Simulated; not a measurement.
Task: Np I, 93 electrons, occupied as [Rn] 5f4 6d1 7s2 (the NIST ground configuration). All-electron calculation, scalar-relativistic Kohn-Sham, exchange-only B88, spin-unpolarised, spherical densities, finite nucleus; Fermi nuclear charge, rms radius 5.7436 fm. Program: a radial shooting solver on a logarithmic mesh with Libxc functionals. Some entries of the table are withheld. Estimate them.

orbital,occ.,eigenvalue (eV),<r> (bohr)
1s,2,-119033.6,0.01344
2s,2,-22351.94,0.05640
2p,6,-18514.25,(1)
3s,2,-5664.129,0.1455
3p,6,-4601.035,0.1500
3d,10,-3690.501,0.1365
4s,2,-1452.651,0.3148
4p,6,-1105.328,0.3394
4d,10,-759.9594,(2)
4f,14,-395.7975,0.3474
5s,2,-324.4504,0.6529
5p,6,-216.3470,(3)
5d,10,-103.6333,0.8616
6s,2,-48.9358,1.437
6p,6,-23.1043,1.784
7s,2,-3.6818,4.077
5f,4,(4),1.420
6d,1,-1.5664,3.379
7p,0,-0.7442,6.770

Result: 
(1) 2p <r> (bohr): 0.05269
(2) 4d <r> (bohr): 0.3520
(3) 5p <r> (bohr): 0.7354
(4) 5f eigenvalue (eV): -3.3290

Timing: the calculation behind this took 0.19 s (wall time) on one thread (processor not recorded).
